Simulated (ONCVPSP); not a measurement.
## Pseudopotential generation for Dy (Z = 66): ONCV, LDA (Perdew-Wang 92), scalar-relativistic.

- Element: dysprosium
- Generator: ONCVPSP 4.0.1
- Type: optimised norm-conserving Vanderbilt (ONCV)
- Functional: LDA (Perdew-Wang 92)
- Relativity: scalar-relativistic
- Frozen core: [Kr] 4d10
- Valence charge: 20
- Reference configuration: 4f10 5s2 5p6 5d0.5 6s1.5
- Partial waves: 5s+6s: rc 2.15 bohr, ncon 3, nbas 7, qcut 7.4 1/bohr, 2 projectors; 5p: rc 2.30 bohr, ncon 5, nbas 9, qcut 7.6 1/bohr, 3 projectors, debl 1.2 Ha; 5d: rc 3.65 bohr, ncon 4, nbas 9, qcut 3.8 1/bohr, 1 projector; 4f: rc 1.30 bohr, ncon 4, nbas 9, qcut 15.3 1/bohr, 2 projectors, debl 3.1 Ha
- Local potential: polynomial inside 0.95 bohr (lpopt 5, dvloc0 1 Ha)
- Core correction: none

All-electron outer shells of the reference configuration (LDA (PZ), scalar-relativistic, ld1.x):

```
shell  level (eV)  outermost node (bohr)  outermost maximum (bohr)
   4d     -152.43                   0.26                      0.53
   5s      -48.56                   0.63                      1.16
   5p      -25.01                   0.67                      1.33
   6s       -3.77                   1.58                      3.44
   4f       -2.87                      –                      0.54
   5d       -1.12                   0.76                      2.17
```

Task: Does this generation succeed?

Result: No. ONCVPSP 4.0.1 stopped with "sratom123: lschfb convergence ERROR n,l,iter= 4 3 4": the all-electron bound-state solver failed for one shell.

The ONCVPSP run behind this lasted 0.09 s of wall time on one thread (processor not recorded).
